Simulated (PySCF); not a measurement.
PySCF input (PW6B95/def2-TZVPD):

```python
from pyscf import gto, scf, dft

mol = gto.M(
    atom='''
    Li   -0.00000000   -0.00000000   -0.42399676
    H     0.00000000    0.00000000    1.27199027
    ''',
    basis='def2-tzvpd',
    charge=-1,
    spin=1,
    symmetry='C2v',
    verbose=4,
)

mf = dft.UKS(mol, xc='pw6b95').density_fit(auxbasis='def2-universal-jkfit')
mf.grids.level = 3
mf.conv_tol = 1e-9
mf.max_cycle = 100
mf.max_memory = 1500
mf.kernel()
if not mf.converged:
    mf = mf.newton()
    mf.kernel(mf.make_rdm1())
mf.analyze()
```

End of the output:

```
Extra cycle  E= -8.10227156177046  delta_E= -4.44e-12  |g|= 3.67e-07  |ddm|= 1.06e-05
converged SCF energy = -8.10227156177046  <S^2> = 0.75012784  2S+1 = 2.0001278
**** SCF Summaries ****
Total Energy =                          -8.102271561770461
Nuclear Repulsion Energy =               0.936051753155211
One-electron Energy =                  -13.047823255347218
Two-electron Energy =                    4.009499940421544
Two-electron Coulomb Energy =            6.356250867976176
DFT Exchange-Correlation Energy =       -2.346750927554631
HOMO-LUMO gap [eV] =                     1.790197214137050
Wave-function symmetry = A1
alpha occupancy for each irrep:     A1   B1   B2
                                     3    0    0
beta  occupancy for each irrep:     A1   B1   B2
                                     2    0    0
**** MO energy ****
alpha MO #1 (A1 #1), energy= -1.85567442063031 occ= 1
alpha MO #2 (A1 #2), energy= -0.0522447707510281 occ= 1
alpha MO #3 (A1 #3), energy= 0.0441414373474613 occ= 1
alpha MO #4 (B1 #1), energy= 0.109929972074111 occ= 0
alpha MO #5 (B2 #1), energy= 0.109929972074111 occ= 0
alpha MO #6 (A1 #4), energy= 0.137810377904999 occ= 0
alpha MO #7 (B1 #2), energy= 0.198647125388278 occ= 0
alpha MO #8 (B2 #2), energy= 0.198647125388278 occ= 0
alpha MO #9 (A1 #5), energy= 0.208671731179554 occ= 0
alpha MO #10 (A1 #6), energy= 0.279346080722116 occ= 0
alpha MO #11 (B1 #3), energy= 0.337350703822433 occ= 0
alpha MO #12 (B2 #3), energy= 0.337350703822433 occ= 0
alpha MO #13 (A1 #7), energy= 0.365134400035417 occ= 0
alpha MO #14 (A1 #8), energy= 0.679775422871158 occ= 0
alpha MO #15 (B1 #4), energy= 0.720185325453317 occ= 0
alpha MO #16 (B2 #4), energy= 0.720185325453316 occ= 0
alpha MO #17 (A1 #9), energy= 0.811607873589753 occ= 0
alpha MO #18 (A1 #10), energy= 1.53516503645408 occ= 0
alpha MO #19 (B1 #5), energy= 1.8476208795597 occ= 0
alpha MO #20 (B2 #5), energy= 1.8476208795597 occ= 0
alpha MO #21 (A1 #11), energy= 1.96722006955559 occ= 0
alpha MO #22 (A1 #12), energy= 2.73402451411216 occ= 0
alpha MO #23 (B1 #6), energy= 6.05656112368223 occ= 0
alpha MO #24 (B2 #6), energy= 6.05656112368224 occ= 0
alpha MO #25 (A1 #13), energy= 6.15727495508547 occ= 0
alpha MO #26 (A1 #14), energy= 14.2670954187164 occ= 0
beta  MO #1 (A1 #1), energy= -1.85323910158648 occ= 1
beta  MO #2 (A1 #2), energy= -0.0474417435852708 occ= 1
beta  MO #3 (B1 #1), energy= 0.127637796462253 occ= 0
beta  MO #4 (B2 #1), energy= 0.127637796462253 occ= 0
beta  MO #5 (A1 #3), energy= 0.131961721868993 occ= 0
beta  MO #6 (A1 #4), energy= 0.14893092609303 occ= 0
beta  MO #7 (B1 #2), energy= 0.220354349460118 occ= 0
beta  MO #8 (B2 #2), energy= 0.220354349460118 occ= 0
beta  MO #9 (A1 #5), energy= 0.243094079219444 occ= 0
beta  MO #10 (A1 #6), energy= 0.315310858633824 occ= 0
beta  MO #11 (B1 #3), energy= 0.347985349160313 occ= 0
beta  MO #12 (B2 #3), energy= 0.347985349160313 occ= 0
beta  MO #13 (A1 #7), energy= 0.383022927378644 occ= 0
beta  MO #14 (A1 #8), energy= 0.695032147981478 occ= 0
beta  MO #15 (B1 #4), energy= 0.730353579244266 occ= 0
beta  MO #16 (B2 #4), energy= 0.730353579244266 occ= 0
beta  MO #17 (A1 #9), energy= 0.828233350017002 occ= 0
beta  MO #18 (A1 #10), energy= 1.55359776252346 occ= 0
beta  MO #19 (B1 #5), energy= 1.85066941254295 occ= 0
beta  MO #20 (B2 #5), energy= 1.85066941254295 occ= 0
beta  MO #21 (A1 #11), energy= 1.97081399222576 occ= 0
beta  MO #22 (A1 #12), energy= 2.73994705332246 occ= 0
beta  MO #23 (B1 #6), energy= 6.05805198157123 occ= 0
beta  MO #24 (B2 #6), energy= 6.05805198157123 occ= 0
beta  MO #25 (A1 #13), energy= 6.16073213526913 occ= 0
beta  MO #26 (A1 #14), energy= 14.2711088069531 occ= 0
 ** Mulliken pop alpha/beta on meta-lowdin orthogonal AOs **
 ** Mulliken pop       alpha | beta **
pop of  0 Li 1s        0.99985 | 0.99968
pop of  0 Li 2s        0.77113 | 0.21443
pop of  0 Li 3s        0.01332 | 0.00039
pop of  0 Li 4s        0.01578 | 0.00054
pop of  0 Li 5s        0.00008 | 0.00007
pop of  0 Li 2px       0.00000 | 0.00000
pop of  0 Li 2py       0.00000 | 0.00000
pop of  0 Li 2pz       0.23825 | 0.02800
pop of  0 Li 3px       0.00000 | 0.00000
pop of  0 Li 3py       0.00000 | 0.00000
pop of  0 Li 3pz       0.03390 | 0.00032
pop of  0 Li 4px       0.00000 | 0.00000
pop of  0 Li 4py       0.00000 | 0.00000
pop of  0 Li 4pz       0.02647 | 0.00033
pop of  0 Li 5px       0.00000 | 0.00000
pop of  0 Li 5py       0.00000 | 0.00000
pop of  0 Li 5pz       0.00621 | 0.00100
pop of  1 H 1s        0.81930 | 0.73658
pop of  1 H 2s        0.06536 | 0.01546
pop of  1 H 3s        0.00515 | 0.00248
pop of  1 H 2px       0.00000 | 0.00000
pop of  1 H 2py       0.00000 | 0.00000
pop of  1 H 2pz       0.00377 | 0.00046
pop of  1 H 3px       0.00000 | 0.00000
pop of  1 H 3py       0.00000 | 0.00000
pop of  1 H 3pz       0.00143 | 0.00027
In total             3.00000 | 2.00000
 ** Mulliken atomic charges   ( Nelec_alpha | Nelec_beta ) **
charge of  0Li =     -0.34974  (     2.10499      1.24475 )
charge of  1H =     -0.65026  (     0.89501      0.75525 )

WARN: System has nonzero charge -1; the dipole moment is origin-dependent.
Location of origin: [0. 0. 0.]

Dipole moment(X, Y, Z, Debye):  0.00000,  0.00000,  2.36020
```
